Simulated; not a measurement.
Consider the ligand exchange at a Ge–S bond: `C[S][Ge][S]C` + NH₃ → `C[S][Ge][NH2]` + CH₃SH.

Isolated molecules relaxed with PBE0-D4/def2-TZVP; ΔE leaves out vibrations. CCSD(T)/CBS is the MP2 limit (def2-TZVPP, def2-QZVPP) plus CCSD(T) − MP2 in def2-TZVPP, frozen cores. This one scheme is used for every species. Functionals use def2-TZVPP. B3LYP here is the variant with VWN-RPA as its local correlation; programs differ in this. For Ge outer-core shells are correlated without core-valence functions, which leaves a few kJ/mol of doubt a bond. Scalar relativity is left out up to krypton. Each species was taken in one conformer, which may not be the lowest.

```
         level  ΔE (eV)
      B3LYP-D4     0.47
         B3LYP     0.37
MP2/def2-TZVPP     0.44
CCSD/CBS(def2)     0.39
```

Q: What does CCSD(T)/CBS give? (An estimate is asked.)

A: Computed: +0.45 eV. The listed levels differ from it by 0.02, -0.08, -0.01, -0.06 eV.

Largest T1 diagnostic among the species: 0.014.

The D4 term adds +0.10 eV with B3LYP and +0.05 eV with PBE0; it sums over pairs of atoms, weighted by their polarisabilities, and B3LYP, whose exchange is more repulsive, gets the larger term. From PBE to PBE0 (25 % exact exchange), in def2-TZVPP and without D4, ΔE moves by −0.04 eV. In def2-TZVPP, CCSD(T) changes the Hartree–Fock value by +0.17 eV (the triples alone add +0.06 eV) and MP2 changes it by +0.22 eV.

CCSD(T)/CBS has its own doubt, a few kJ/mol and more with outer-core shells, so smaller differences from it don't rank the levels.

Wall times of runs on species here (4 to 11 atoms): PBE0-D4/def2-TZVPP single point (4 runs), 0.35 to 5.5 s each on 2 to 4 threads, plus one NVIDIA H100 GPU for one of the runs; CCSD(T)/def2-QZVPP single point (3 runs), 10 to 20 s each on 2 to 4 threads, plus one NVIDIA H100 GPU for one of the runs. They ran on AMD EPYC 7R13 or Intel Xeon 6975P-C. The hosts and some GPUs were shared, so the times are rough. The program was a development build.
